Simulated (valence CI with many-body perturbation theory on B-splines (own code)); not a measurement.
**Energy levels of Ts CXIII**

Computed by valence CI with perturbative core correlation (CI+MBPT): three valence electrons over a frozen Dirac-Fock core [He], radial functions for each j: 11 s, 11 p, 10 d, 8 f, 5 g, 2 h, with the one-electron correlation potential Σ1, the two-electron term Σ2, the three-electron term Σ3, Breit, model QED; selected CI, second order for the rest, scaled by the run's own slope (own B-spline code, finite nucleus).

The last digits are not significant, and no measured levels were compared; by estimate large intervals hold to a few tenths of a per cent, small ones and those within an open d or f shell to about a per cent. The start configuration was taken from a lighter ion of the sequence.

Levels 46 to 90 of 241, with energies above the lowest level, (2s^2 2p1/2) J=1/2. "Leading %" is the weight of the configuration and term that name the level; weights of strongly mixed levels are sums over their largest components and can fall short. In the jj column 3d3/2^4 stands for four electrons in 3d with j = 3/2. Lifetimes count E1, E2, E3, M1 and M2 decay at the calculated energies, and are blank where another channel may lead or the interval is too uncertain; long ones can be off by a factor of two.

| No. | Configuration | Term | J | E (eV) | Leading % | Leading jj | Lifetime |
| --- | --- | --- | --- | --- | --- | --- | --- |
| 46 | 2s 2p 4s | 4P° | 1/2 | 47554 | 83 | 2s 2p1/2 4s (100 %) | 500 as |
| 47 | 2s 2p 4p | 4D | 1/2 | 47583 | 71 | 2s 2p1/2 4p1/2 (100 %) | 480 as |
| 48 | 2s 2p 4s | 4P° | 3/2 | 47584 | 56 | 2s 2p1/2 4s (100 %) | 480 as |
| 49 | 2s 2p 4s | 2P° | 1/2 | 47607 | 94 | 2s 2p1/2 4s (100 %) | 520 as |
| 50 | 2s 2p 4p | 4D | 3/2 | 47614 | 38 | 2s 2p1/2 4p1/2 (100 %) | 320 as |
| 51 | 2s 2p 4p | 4P | 1/2 | 47650 | 43 | 2s 2p1/2 4p1/2 (100 %) | 436 as |
| 52 | 2p2 4s | 4P | 1/2 | 48036 | 43 | 2p1/2^2 4s (96 %) | 531 as |
| 53 | 2p2 4p | 2P° | 1/2 | 48061 | 48 | 2p1/2^2 4p1/2 (96 %) | 249 as |
| 54 | 2s2 4p | 2P° | 3/2 | 49209 | 96 | 2s^2 4p3/2 (96 %) | 3.11 fs |
| 55 | 2s2 4d | 2D | 3/2 | 49244 | 96 | 2s^2 4d3/2 (96 %) | 167 as |
| 56 | 2s 2p 4p | 4P | 3/2 | 49385 | 32 | 2s 2p1/2 4p3/2 (100 %) | 1.77 fs |
| 57 | 2s 2p 4d | 4F° | 3/2 | 49416 | 56 | 2s 2p1/2 4d3/2 (100 %) | 341 as |
| 58 | 2s 2p 4p | 2D | 5/2 | 49419 | 44 | 2s 2p1/2 4p3/2 (100 %) | 3.54 fs |
| 59 | 2s 2p 4p | 2D | 3/2 | 49421 | 40 | 2s 2p1/2 4p3/2 (100 %) | 1.05 fs |
| 60 | 2s 2p 4p | 2P | 1/2 | 49422 | 45 | 2s 2p1/2 4p3/2 (100 %) | 738 as |
| 61 | 2s 2p 4d | 2F° | 5/2 | 49447 | 40 | 2s 2p1/2 4d3/2 (100 %) | 703 as |
| 62 | 2s 2p 4d | 2D° | 3/2 | 49455 | 29 | 2s 2p1/2 4d3/2 (100 %) | 166 as |
| 63 | 2s 2p 4d | 4D° | 1/2 | 49458 | 51 | 2s 2p1/2 4d3/2 (100 %) | 134 as |
| 64 | 2s2 4d | 2D | 5/2 | 49605 | 96 | 2s^2 4d5/2 (96 %) | 218 as |
| 65 | 2s2 4f | 2F° | 5/2 | 49618 | 96 | 2s^2 4f5/2 (96 %) | 391 as |
| 66 | 2s 2p 4d | 4D° | 5/2 | 49777 | 29 | 2s 2p1/2 4d5/2 (100 %) | 217 as |
| 67 | 2s2 4f | 2F° | 7/2 | 49781 | 96 | 2s^2 4f7/2 (96 %) | 425 as |
| 68 | 2s 2p 4f | 4G | 5/2 | 49788 | 41 | 2s 2p1/2 4f5/2 (100 %) | 395 as |
| 69 | 2s 2p 4d | 2F° | 7/2 | 49808 | 44 | 2s 2p1/2 4d5/2 (100 %) | 219 as |
| 70 | 2s 2p 4d | 2F° | 5/2 | 49815 | 37 | 2s 2p1/2 4d5/2 (100 %) | 216 as |
| 71 | 2s 2p 4d | 2P° | 3/2 | 49816 | 38 | 2s 2p1/2 4d5/2 (96 %) | 220 as |
| 72 | 2s 2p 4f | 2G | 7/2 | 49820 | 42 | 2s 2p1/2 4f5/2 (100 %) | 402 as |
| 73 | 2s 2p 4f | 4G | 5/2 | 49823 | 32 | 2s 2p1/2 4f5/2 (100 %) | 393 as |
| 74 | 2s 2p 4f | 4F | 3/2 | 49824 | 45 | 2s 2p1/2 4f5/2 (100 %) | 387 as |
| 75 | 2p2 4p | 2P° | 3/2 | 49863 | 36 | 2p1/2^2 4p3/2 (92 %) | 895 as |
| 76 | 2p2 4d | 2D | 3/2 | 49889 | 44 | 2p1/2^2 4d3/2 (96 %) | 627 as |
| 77 | 2s 2p 4f | 4D | 7/2 | 49951 | 26 | 2s 2p1/2 4f7/2 (100 %) | 424 as |
| 78 | 2s 2p 4f | 2G | 9/2 | 49984 | 44 | 2s 2p1/2 4f7/2 (100 %) | 425 as |
| 79 | 2s 2p 4f | 2F | 7/2 | 49986 | 32 | 2s 2p1/2 4f7/2 (100 %) | 424 as |
| 80 | 2s 2p 4f | 2D | 5/2 | 49987 | 42 | 2s 2p1/2 4f7/2 (100 %) | 423 as |
| 81 | 2p2 4d | 2D | 5/2 | 50250 | 39 | 2p1/2^2 4d5/2 (96 %) | 216 as |
| 82 | 2p2 4f | 2F° | 5/2 | 50256 | 43 | 2p1/2^2 4f5/2 (96 %) | 400 as |
| 83 | 2p2 4f | 2F° | 7/2 | 50420 | 39 | 2p1/2^2 4f7/2 (96 %) | 424 as |
| 84 | 2s 2p 3s | 4P° | 5/2 | 50659 | 100 | 2s 2p3/2 3s (100 %) | 453 as |
| 85 | 2s 2p 3s | 2P° | 3/2 | 50726 | 72 | 2s 2p3/2 3s (100 %) | 243 as |
| 86 | 2s 2p 3p | 2D | 5/2 | 50789 | 44 | 2s 2p3/2 3p1/2 (98 %) | 197 as |
| 87 | 2s 2p 3p | 4P | 3/2 | 50803 | 44 | 2s 2p3/2 3p1/2 (99 %) | 467 as |
| 88 | 2s 2p 3s | 2P° | 1/2 | 50862 | 89 | 2s 2p3/2 3s (100 %) | 155 as |
| 89 | 2s 2p 3s | 2P° | 3/2 | 50888 | 83 | 2s 2p3/2 3s (98 %) | 256 as |
| 90 | 2s 2p 3p | 2P | 1/2 | 50968 | 42 | 2s 2p3/2 3p1/2 (88 %) | 140 as |

Cost: the run behind this took 1.9 min of wall time on one thread of Arm Neoverse V2. The host was shared with other jobs.
